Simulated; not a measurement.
Values are calculated unless marked as measured or tabulated.
All-electron atom: Md I in [Rn] 5f12 6d1 7s1 7p1 (not the ground configuration). Code: a radial shooting solver on a logarithmic mesh with Libxc functionals. Model: scalar-relativistic Kohn-Sham, PBE, spin-polarised, spherical densities, finite nucleus; open shells are filled with parallel spins first (spin-orbit coupling, left out, can overturn this in heavy ions); Fermi nuclear charge, rms radius 5.89 fm (estimated from 0.836 A^(1/3) + 0.57 fm).

Normalised radial functions P(r) = r R(r), r in bohr:

r,6p down,6d down
0.001583,0.0066,0.0000
0.002216,0.0111,0.0001
0.003076,0.0182,0.0002
0.00427,0.0296,0.0004
0.005975,0.0477,0.0011
0.008294,0.0735,0.0024
0.01161,0.1089,0.0056
0.01611,0.1479,0.0121
0.02255,0.1775,0.0253
0.0313,0.1675,0.0480
0.0438,0.0817,0.0822
0.0608,-0.0790,0.1162
0.08508,-0.2302,0.1204
0.1181,-0.1880,0.0540
0.1653,0.1118,-0.0825
0.2294,0.3404,-0.1722
0.3185,0.0890,-0.0757
0.4457,-0.4198,0.1665
0.6186,-0.3641,0.2579
0.8657,0.3571,0.0261
1.202,0.9059,-0.3399
1.682,0.8385,-0.5889
2.334,0.4462,-0.6177
3.267,0.1388,-0.4950
4.535,0.0240,-0.3016
6.346,0.0017,-0.1278
8.809,0.0000,-0.0416
12.33,0.0000,-0.0098
17.11,0.0000,-0.0016

6p down: eigenvalue -29.570 eV, 4 radial nodes at r = 0.0524, 0.149, 0.337, 0.746 bohr, <r> = 1.55 bohr, 90 % of the charge inside 2.25 bohr. 6d down (empty): eigenvalue -1.673 eV, 3 radial nodes at r = 0.136, 0.356, 0.887 bohr, <r> = 2.84 bohr, 90 % of the charge inside 4.50 bohr.

Run time: the calculation behind this took 0.49 s on one thread (processor not recorded).
